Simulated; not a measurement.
The zirconium ion Zr28+, configuration [Ne] 3s1 4f1 (not the ground configuration). Method: Dirac Kohn-Sham, B86b exchange with PBE correlation, spin-unpolarised, spherical densities, finite nucleus; open shells fill j = l - 1/2 first; Fermi nuclear charge, rms radius 4.2694 fm; computed with a radial shooting solver on a logarithmic mesh with Libxc functionals.

Normalised radial functions P(r) = r R(r) (large component), r in bohr:

```
   r/bohr * 1s1/2 (the largest magnitude, 4.61, reaches the edge; | marks zero)
 0.001417 |        *
 0.001787 |          *
 0.002254 |             *
 0.002842 |                *
 0.003585 |                   *
 0.004521 |                       *
 0.005701 |                            *
 0.007247 |                                 *
  0.00914 |                                      *
  0.01153 |                                            *
  0.01454 |                                                 *
  0.01833 |                                                    *
  0.02312 |                                                      *
  0.02916 |                                                     *
  0.03706 |                                                 *
  0.04674 |                                         *
  0.05895 |                                *
  0.07434 |                     *
  0.09375 |            *
   0.1182 |     *
   0.1491 | *
   0.1895 |*
    0.239 *
   0.3015 *
   0.3802 *
   0.4794 *
   0.6046 *
   0.7625 *
   0.9694 *
    1.222 *
    1.542 *
    1.944 *
```

1s1/2: eigenvalue -19295.6 eV, 0 radial nodes, <r> = 0.0370 bohr, 90 % of the charge inside 0.0663 bohr.

The run behind this took 0.08 s of wall time on one thread of Arm Neoverse N1. The host was shared, so the time is rough.
